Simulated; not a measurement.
Program: an electronic-structure code.

A structure relaxed at PBE0-D4/def2-TZVP, charge 0, multiplicity 1:

```tsv
atom	x (Å)	y (Å)	z (Å)
C1	-0.971	-0.796	-0.348
B2	0.012	0.107	0.477
O3	1.145	0.734	-0.593
Cl4	-0.708	1.651	1.171
Cl5	1.103	-0.775	1.667
H6	-1.726	-1.224	0.316
H7	-0.448	-1.627	-0.830
H8	-1.496	-0.224	-1.117
H9	1.083	1.697	-0.497
H10	2.007	0.456	-0.246
```

**Question.** Give its formula and SMILES.

**Answer.** CH5BCl2O, `C[B-]([OH2+])(Cl)Cl`.

**Question.** Point group (tolerance 0.08 Å, 0.16 Å for H)?

**Answer.** Cs.

**Question.** Summarise the bond lengths by kind.

**Answer.** 1 × B–C 1.570 Å; 3 × C–H 1.093 Å; 1 × B–O 1.679 Å; 2 × B–Cl 1.839 Å; 2 × H–O 0.970 Å.

Wall time of a run on this molecule: PBE0-D4/def2-TZVP vibrational analysis, 65 s. It ran on one NVIDIA H100 GPU, with 2 threads of AMD EPYC 7R13. Shared host and GPU; development build.
